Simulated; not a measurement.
Species: Fm III. Configuration: [Xe] 4f14 5d9 5f13 6s2 6p6 (not the ground configuration). All-electron calculation, non-relativistic Kohn-Sham, PBE, spin-polarised, spherical densities, point nucleus; open shells are filled with parallel spins first (spin-orbit coupling, left out, can overturn this in heavy ions); relativity is left out, which matters for an element this heavy. Program: a radial shooting solver on a logarithmic mesh with Libxc functionals.

Unscreened Slater integrals over Kohn-Sham orbitals (cm^-1). They are taken over the spin-up orbitals.

integral    value
F0(5f,5f)  198830
F2(5f,5f)   99080
F4(5f,5f)   64940
F6(5f,5f)   47796
F0(5f,6p)  136940
F2(5f,6p)   53228
G2(5f,6p)   28054
G4(5f,6p)   21507
F0(5f,6s)  150020
G3(5f,6s)   31596
F0(6p,6p)  115960
F2(6p,6p)   63433
F0(6p,6s)  122550
G1(6p,6s)   84269
F0(6s,6s)  130720

Derived for the open shells (J is the average intra-shell exchange parameter used in DFT+U). 5f: F4/F2 = 0.655, F6/F2 = 0.482, J = (286 F2 + 195 F4 + 250 F6)/6435 = 8228 cm^-1.

Run time: the run behind this took 0.22 s of wall time on one thread (processor not recorded).
